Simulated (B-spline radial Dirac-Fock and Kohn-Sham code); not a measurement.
Core and valence levels of Pu³⁺

System: the Pu³⁺ ion, configuration [Rn] 5f5; nuclear rms radius 5.8948 fm (A = 244).

The run's input, task.json:

```json
{"items": [{
  "Z": 94,
  "q": 3,
  "cfg": [[1, 0, 2], [2, 0, 2], [2, 1, 6], [3, 0, 2], [3, 1, 6], [3, 2, 10], [4, 0, 2], [4, 1, 6], [4, 2, 10], [4, 3, 14], [5, 0, 2], [5, 1, 6], [5, 2, 10], [5, 3, 5], [6, 0, 2], [6, 1, 6]],
  "A": 244,
  "rrms": 5.8948,
  "do": ["binding"]
}]}
```

Launch: `python xray_run.py task.json out`

The computed values come from a B-spline atomic structure program: multi-electron Dirac-Fock with separately optimised hole states, Breit and Lamb-shift corrections added in first order. No correlation. Energies are counted from the vacuum level.

All terms are in eV, carry their sign (relaxation lowers the binding energy) and add up to the binding energy; ⟨r⟩ is the mean radius of the orbital in the initial state.

| subshell | −ε (Koopmans) | relaxation | Breit | QED | binding energy | ⟨r⟩ (bohr) |
| --- | --- | --- | --- | --- | --- | --- |
| K (1s) | 122714.8 | -106.61 | -517.39 | -276.68 | 121814.1 | 0.013 |
| L1 (2s) | 23321.6 | -63.90 | -64.87 | -46.41 | 23146.4 | 0.055 |
| L2 (2p1/2) | 22481.0 | -69.88 | -107.41 | -4.10 | 22299.6 | 0.044 |
| L3 (2p3/2) | 18215.2 | -63.38 | -56.38 | -6.16 | 18089.2 | 0.055 |
| M1 (3s) | 6034.4 | -36.41 | -12.91 | -10.91 | 5974.1 | 0.142 |
| M2 (3p1/2) | 5652.1 | -38.06 | -21.80 | -1.29 | 5591.0 | 0.134 |
| M3 (3p3/2) | 4653.8 | -34.47 | -10.64 | -1.66 | 4607.0 | 0.152 |
| M4 (3d3/2) | 4054.2 | -38.27 | -9.48 | 0.75 | 4007.2 | 0.131 |
| M5 (3d5/2) | 3855.6 | -37.11 | -6.24 | 0.26 | 3812.5 | 0.137 |
| N1 (4s) | 1622.8 | -17.13 | -2.97 | -2.91 | 1599.8 | 0.309 |
| N2 (4p1/2) | 1448.1 | -17.31 | -5.15 | -0.28 | 1425.4 | 0.307 |
| N3 (4p3/2) | 1181.8 | -15.43 | -2.13 | -0.39 | 1163.8 | 0.343 |
| N4 (4d3/2) | 903.4 | -15.75 | -1.58 | 0.23 | 886.3 | 0.339 |
| N5 (4d5/2) | 854.4 | -15.20 | -0.80 | 0.11 | 838.5 | 0.350 |
| N6 (4f5/2) | 487.4 | -16.11 | -0.02 | 0.21 | 471.5 | 0.337 |
| N7 (4f7/2) | 474.5 | -15.82 | 0.33 | 0.16 | 459.2 | 0.343 |
| O1 (5s) | 398.6 | -6.95 | -0.65 | -0.72 | 390.2 | 0.644 |
| O2 (5p1/2) | 327.2 | -6.64 | -1.10 | -0.04 | 319.4 | 0.669 |
| O3 (5p3/2) | 262.9 | -5.66 | -0.37 | -0.07 | 256.8 | 0.744 |
| O4 (5d3/2) | 155.0 | -4.85 | -0.18 | 0.06 | 150.0 | 0.829 |
| O5 (5d5/2) | 145.1 | -4.57 | -0.03 | 0.04 | 140.6 | 0.857 |
| O6,7 (5f) | 34.52 | -2.16 | 0.10 | 0.03 | 32.50 | 1.290 |
| P1 (6s) | 85.54 | -1.30 | -0.12 | -0.15 | 83.97 | 1.425 |
| P2 (6p1/2) | 62.20 | -1.11 | -0.18 | 0.00 | 60.90 | 1.565 |
| P3 (6p3/2) | 50.57 | -0.75 | -0.05 | -0.01 | 49.77 | 1.777 |

For the deepest level, K (1s), the Breit terms make up -0.425 % of the binding energy, QED -0.227 % and orbital relaxation -0.088 %.

Going to the tabulated ground configuration of the next ion removes an electron from O6,7 (5f), computed at 32.50 eV. NIST lists 35 ± 0.4 eV as the ionisation energy of this species (semi-empirical), +2.50 eV from the computed value. Where a p, d or f shell is open in either ion the computed value averages over both j values and all terms, while the table refers to the lowest levels; that difference holds spin-orbit splitting (largest in heavy or highly charged ions), term energies where several electrons share open shells, and correlation, and it can reach 10 % or more.
